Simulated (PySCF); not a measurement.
CN, charge -1, singlet, geometry from GFN2-xTB (a state made from the parent by changing its charge); PySCF with M062X/cc-pVDZ.

Input for PySCF:
```python
from pyscf import gto, scf, dft

mol = gto.M(
    atom='''
C    -0.000000   -0.000000   -0.646241
N     0.000000    0.000000    0.553921
''',
    basis='cc-pvdz',
    charge=-1,
    spin=0,
    verbose=3,
)

mf = dft.RKS(mol)
mf.xc = 'm062x'
mf.kernel()
mf.analyze()
```

The log (banner, timings and long lists left out):

```
converged SCF energy = -92.807905398419
**** MO energy ****
MO #1   energy= -14.4395477849773  occ= 2
MO #2   energy= -10.2413869614617  occ= 2
MO #3   energy= -0.666291941892093 occ= 2
MO #4   energy= -0.191254859121529 occ= 2
MO #5   energy= -0.0830719147788256 occ= 2
MO #6   energy= -0.0830719147788188 occ= 2
MO #7   energy= -0.0518494998150629 occ= 2
MO #8   energy= 0.391353511132507  occ= 0
MO #9   energy= 0.391353511132509  occ= 0
MO #10  energy= 0.57887121245935   occ= 0
MO #11  energy= 0.838128514156197  occ= 0
MO #12  energy= 0.838128514156199  occ= 0
MO #13  energy= 0.909760993544783  occ= 0
MO #14  energy= 1.01048564875369   occ= 0
MO #15  energy= 1.14897308375677   occ= 0
 ** Mulliken atomic charges  **
charge of    0C =     -0.51888
charge of    1N =     -0.48112

WARN: System has nonzero charge -1; the dipole moment is origin-dependent.
Location of origin: [0. 0. 0.]

Dipole moment(X, Y, Z, Debye):  0.00000, -0.00000,  0.73023
```
